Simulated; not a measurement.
The first iterations of a band of C2H6AlCl + H2 (12 atoms, charge 0, multiplicity 1).

These are results of RKS PBE/cc-pVDZ, not measurements.

| Property | Result |
| --- | --- |
| movable images | 5 |
| climbing image | yes |
| spring | 5.0 eV/Å² |
| optimiser | quadratic models (default) |
| start path | through a guess of the saddle point |
| force threshold | 0.2 eV/Å |
| iteration limit | 60 |
| end points | relaxed |

Image 0:

```xyz
12
Properties=species:S:1:pos:R:3
Al 0.076 0.101 0.325
C 0.040 0.307 2.281
H -0.898 -0.087 2.723
H 0.900 -0.192 2.775
H 0.093 1.386 2.546
C 1.677 -0.045 -0.812
H 2.209 -1.003 -0.630
H 1.430 0.011 -1.891
H 2.400 0.767 -0.582
Cl -1.834 0.289 -0.692
H -0.656 -2.259 0.250
H -0.009 -2.420 0.642
```

Image 6:

```xyz
12
Properties=species:S:1:pos:R:3
Al -0.261 -0.577 -0.514
C 0.132 -0.252 2.410
H -0.366 -0.317 3.396
H 1.187 0.056 2.529
H -0.412 0.507 1.810
C 1.629 -0.135 -0.820
H 2.314 -0.863 -0.337
H 1.841 -0.154 -1.912
H 1.877 0.885 -0.458
Cl -1.715 1.006 -0.781
H -0.885 -2.040 -0.334
H 0.087 -1.259 1.946
```

| iteration | highest image above the first end (eV) | largest band force component (eV/Å) |
| --- | --- | --- |
| 1 | 3.494 | 9.628 |
| 2 | 1.139 | 2.480 |
| 3 | 1.108 | 1.186 |
| 4 | 1.353 | 1.786 |

Question: Does the band converge within its limit, and where does its top end?

Answer: The forces met the threshold. It ended after 13 iterations with the highest image 1.093 eV above the first end. The threshold of 0.2 eV/Å is loose, so the images may lie well off the minimum-energy path. Neighbouring images differ by up to 1.3 eV, so the band resolves the path poorly. The order of the stationary point at the top wasn't checked. The orbitals stay closed-shell, which can raise the energy where a bond breaks towards radicals; this wasn't checked here.

Time of the run: 100 s on 2 threads of AMD EPYC 7R13 Processor (Zen 3), with other jobs on the host, peak memory 0.17 GiB.
